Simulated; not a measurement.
Results of a calculation; reference values are marked as such.
Mt, 109 electrons, occupied as [Rn] 5f14 6d7 7s2 (a chosen configuration; the ground configuration is not known). Level of theory: scalar-relativistic Kohn-Sham, exchange-only LDA, spin-unpolarised, spherical densities, point nucleus (a radial shooting solver on a logarithmic mesh with Libxc functionals).

Local quantities along the radius. ELF = 1/(1 + alpha^2) is the electron localisation function; alpha = (tau - tau_W)/tau_unif compares the Pauli kinetic energy density with that of the uniform gas. tau is taken from the large components.

```
   r/bohr * ELF (the largest magnitude, 0.999, reaches the edge; | marks zero)
 0.001382 |                                                      *
 0.001609 |                                                      *
 0.001888 |                                                      *
 0.002216 |                                                      *
 0.002579 |                                                      *
 0.003027 |                                                      *
 0.003524 |                                                      *
 0.004135 |                                                     *
 0.004814 |                                                     *
 0.005649 |                                                    *
 0.006577 |                                                 *
 0.007718 |                                            *
 0.009057 |                                    *
  0.01054 |                          *
  0.01237 |                   *
   0.0144 |                 *
   0.0169 |                    *
  0.01968 |                          *
  0.02309 |                                  *
  0.02688 |                                       *
  0.03155 |                                         *
  0.03702 |                                      *
   0.0431 |                               *
  0.05058 |                      *
  0.05888 |                  *
   0.0691 |                       *
  0.08044 |                                *
   0.0944 |                                     *
   0.1099 |                                   *
    0.129 |                          *
   0.1513 |                  *
   0.1762 |                     *
   0.2068 |                                *
   0.2407 |                                      *
   0.2825 |                                  *
   0.3288 |                       *
   0.3859 |               *
   0.4492 |                       *
   0.5272 |                                 *
   0.6186 |                                  *
   0.7202 |                             *
   0.8452 |                         *
   0.9839 |                        *
    1.155 |                          *
    1.344 |                           *
    1.577 |                         *
    1.836 |                       *
    2.155 |                      *
    2.529 |                      *
    2.944 |                     *
    3.455 |                 *
    4.022 |           *
     4.72 |     *
    5.495 | *
    6.448 *
    7.507 *
    8.809 *
```

On this mesh the ELF has minima near r = 0.014, 0.059, 0.15, 0.39 bohr, which separate the shells, and maxima near 0.032 (0.75), 0.094 (0.69), 0.24 (0.70), 0.62 (0.63), 1.3 (0.50), 2.5 (0.42).

The run behind this took 0.33 s (wall time) on one thread (processor not recorded).
